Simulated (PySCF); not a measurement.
A mixed set of molecules.

All values: CAM-B3LYP/def2-SVPD (PySCF) at PBE0-D3(BJ)/def2-SVP geometries, gas phase, one conformer each. Core orbitals are frozen in the response; Δα² is half the sum of the squared differences of the principal polarisabilities. Atoms past krypton carry effective core potentials. The calculation is non-relativistic apart from the core potentials, for bromine too.

(1) Rank by mean static polarisability, lowest first.
A. `[OH][Au]<-[P](F)(F)F` (Au(PF3)(OH))
B. `[NH2][Ti]([Cl])([Cl])[Cl]` (Ti(NH2)Cl3)
C. CF3CH2Br (`FC(F)(F)CBr`)
D. 4H-thiopyran-4-one (`O=c1ccscc1`)

(2) Rank by HOMO–LUMO gap, highest first.
A. `[OH][Au]<-[P](F)(F)F`
B. `FC(F)(CBr)F`
C. `O=c1ccscc1`
D. `CCC1=CCC(F)=C1`
E. `[NH2][Ti]([Cl])([Cl])[Cl]`
F. `S=c1ccocc1`

(3) Rank by HOMO energy, highest first.
A. 4H-thiopyran-4-one, `O=c1ccscc1`
B. 4H-pyran-4-thione, `S=c1ccocc1`
C. CF3CH2Br, `FC(F)(F)CBr`
D. Au(PF3)(OH) (`[OH][Au]<-[P](F)(F)F`)

Results:

(1) C (7.25 Å³), A (8.88 Å³), D (11.95 Å³), B (13.12 Å³).

(2) B (10.18 eV), A (8.49 eV), D (8.09 eV), E (7.71 eV), C (7.57 eV), F (6.23 eV).

(3) B (-7.45 eV), A (-8.22 eV), D (-9.17 eV), C (-9.94 eV).

All values together:

| SMILES | formula | μ (D) | HOMO (eV) | LUMO (eV) | α (Å³) | Δα (Å³) | electrons | α per electron (Å³) | ΔSCF removal energy (eV) |
| --- | --- | --- | --- | --- | --- | --- | --- | --- | --- |
| FC(F)(F)CBr | C2H2BrF3 | 1.89 | -9.94 | 0.24 | 7.25 | 2.24 | 76 | 0.095 | 11.25 |
| S=c1ccocc1 | C5H4OS | 4.60 | -7.45 | -1.21 | 13.26 | 11.14 | 58 | 0.229 | 8.04 |
| O=c1ccscc1 | C5H4OS | 4.17 | -8.22 | -0.65 | 11.95 | 8.47 | 58 | 0.206 | 8.97 |
| [OH][Au]<-[P](F)(F)F | AuF3HOP | 2.94 | -9.17 | -0.68 | 8.88 | 4.81 | 130 | 0.068 | 9.98 |
| CCC1=CCC(F)=C1 | C7H9F | 1.44 | -7.47 | 0.63 | 12.00 | 5.08 | 60 | 0.200 | – |
| [NH2][Ti]([Cl])([Cl])[Cl] | Cl3H2NTi | 3.20 | -10.00 | -2.29 | 13.12 | 1.30 | 82 | 0.160 | – |

Conformers: `[CH3:1][CH2:2][C:3]1=[CH:4][CH2:5][C:6]([F:7])=[CH:8]1` with C1–C2–C3–C4 -114°.

A dash marks a removal energy that wasn't run or isn't settled.

How closely does the mean polarisability follow the number of electrons in this set?

The correlation coefficient is -0.52; α per electron runs from 0.068 to 0.229 Å³.

Time and hardware: 6 timed runs behind this (TDDFT CAM-B3LYP/def2-SVPD; inputs of 7 to 17 atoms) took 54 s to 1.9 min of wall time each (median 96 s), on one thread of various AMD EPYC and Arm Neoverse processors (where recorded). Some hosts were shared with other jobs, which can slow a run.
